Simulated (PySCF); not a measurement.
Dipole moment and polarisability of Au(NCMe)Cl

Compound: Au(NCMe)Cl, C2H3AuClN (singlet state).
Cartesian coordinates in Å at the PBE0-D3(BJ)/def2-SVP level; atoms count from 1:
```
atom  x, y, z in Å
Au1   -0.0101    0.0042   -2.7910
N2    -0.0095   -0.0054   -0.8071
C3    -0.0024   -0.0039    0.3460
C4     0.0056   -0.0035    1.7924
H5     0.2691    0.9970    2.1648
H6     0.7435   -0.7300    2.1627
H7    -0.9894   -0.2773    2.1722
Cl8   -0.0067    0.0189   -5.0401
```

Level: CAM-B3LYP/def2-SVPD (PySCF), static field, nuclei fixed, core orbitals frozen in the response. The polarisability tensor in these axes (au):

```
x    56.25   0.00   0.14
y     0.00  56.25  -0.23
z     0.14  -0.23 128.38
```

Question: What are the eigenvalues, a third of the trace, and Δα (Δα² = ½Σ(αi − αj)² over the three pairs)?

Answer: Principal values 56.25, 56.25 and 128.38 au; mean 80.29 au = 11.90 Å³ = 13.24 × 10⁻⁴⁰ C²·m²/J; Δα = 72.14 au (90 % of the mean).

Question: What is the dipole moment, and where does it point?

Answer: (0.02, -0.04, 11.31) D, 11.31 D in size, pointing from the negative to the positive side. Measured along this direction, the outermost atoms are Cl8 at the negative end and H7, H6 and H5 at the positive end.

Question: Find the Langevin capture rate constant for NH4+ (18.034 u) meeting this molecule (272.962 u), k = 2.342 × 10⁻⁹ cm³/s × √(α in Å³ / reduced mass in u).

Answer: The reduced mass is 16.92 u, so k = 1.96 × 10⁻⁹ cm³/s. The formula leaves out the permanent dipole, which adds to the capture rate.

Question: Estimate the molar refractivity from the static electronic polarisability.

Answer: Lorentz–Lorenz: R = (4π/3)N_A α = 2.5225 cm³/(mol·Å³) × 11.90 Å³ = 30.0 cm³/mol, in the limit of long wavelengths.

Question: In a dilute gas of rigid molecules at 350 K, how does the orientational term μ²/3kT compare with the electronic polarisability?

Answer: In Gaussian units μ²/3kT = 882.90 Å³ against 11.90 Å³, a ratio of 74.20; the Debye molar polarisation (4π/3)N_A(α + μ²/3kT) is 2257.2 cm³/mol, leaving out the vibrational part.

Question: Rayleigh depolarisation ratio (linearly polarised light, static tensor)?

Answer: ρ = 3Δα²/(45ᾱ² + 4Δα²) = 15610.6/(290110 + 20814.1) = 0.0502.

Question: Refractivity n − 1 of an ideal gas of it at 273.15 K and 1 atm, from the electronic α?

Answer: N = p/kT = 2.6868 × 10¹⁹ cm⁻³, so n − 1 = 2π × N × 11.90 × 10⁻²⁴ cm³ = 2009 × 10⁻⁶ at long wavelengths.

Geometry: PBE0-D3(BJ)/def2-SVP; no solvent, vibrations or thermal averaging. Atoms past krypton carry effective core potentials; spin–orbit coupling is left out.

Cost: the TDDFT CAM-B3LYP/def2-SVPD run behind this (8 atoms in its input) took 24 s of wall time on one thread (processor not recorded).
